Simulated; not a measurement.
System: CH3Zn, charge 1, multiplicity 1. SMILES: [CH3][Zn+]
Geometry: from B3LYP-D3(BJ)/def2-TZVP, held fixed for both charges. It is not the relaxed structure of the singly charged ion, whose carbon atom still feels a force of over 0.5 eV/Å at wB97X-V/def2-TZVPD, so the ionisation energy is vertical at this geometry and not at the ion's own minimum.

Wanted: vertical ionisation energy to the doublet, in eV. Conventions: non-relativistic; each state is the SCF solution reached for its charge and spin; no dispersion term unless named; spin-orbit terms left out; UHF or UKS for open shells; 6-31G* and kin with 6d, 5d where marked. Ab initio and DFT rows: single points at B3LYP-D3(BJ) geometries. The spin state of an ion or metal species was assumed, not searched.

```tsv
species	coefficient	E at B3LYP/6-31G*, Eh	E at wB97X-V/def2-TZVPD, Eh
charge 2, doublet	+1	-1818.08485	-1818.19656
charge 1, singlet	-1	-1818.71673	-1818.82220
```

 1 Eh = 27.2114 eV.

Task: Work the quantity out at each level.

Result: 
- B3LYP/6-31G*: the sum of coefficient times E is 0.63188 Eh, or 17.194 eV. Result: 17.19 eV.
- wB97X-V/def2-TZVPD: the sum of coefficient times E is 0.62564 Eh, or 17.025 eV. Result: 17.02 eV.
